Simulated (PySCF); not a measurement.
## How the electrostatic solvation energy scales with the dielectric constant

System: C₂H₆SSe (SMILES CS[Se]C), singlet, at a GFN2-xTB geometry. Level: B3LYP/6-31G (PySCF). Sums are taken with unrounded values, so a last digit can differ.

IEF-PCM at a fixed geometry gives E(solvent) - E(gas) = -4.16 kcal/mol in acetonitrile (ε = 35.688). Other solvents: 2-propanol (ε = 19.264), tetrahydrofuran (ε = 7.4257), toluene (ε = 2.3741).

Estimate the other solvents by scaling with f(ε) = (ε - 1)/(2ε + 1) (Onsager, for a dipole).

f = 0.4793 for acetonitrile; each estimate is -4.16 × f(ε)/0.4793.
| solvent | f(ε) | estimate (kcal/mol) | IEF-PCM run (kcal/mol) |
|---|---|---|---|
| 2-propanol | 0.4621 | -4.01 | -3.99 |
| tetrahydrofuran | 0.4054 | -3.52 | -3.44 |
| toluene | 0.2390 | -2.07 | -1.95 |
The scaling leaves out higher multipoles, the cavity's shape and the solute's polarisation. Cavity and dispersion terms are in neither column.
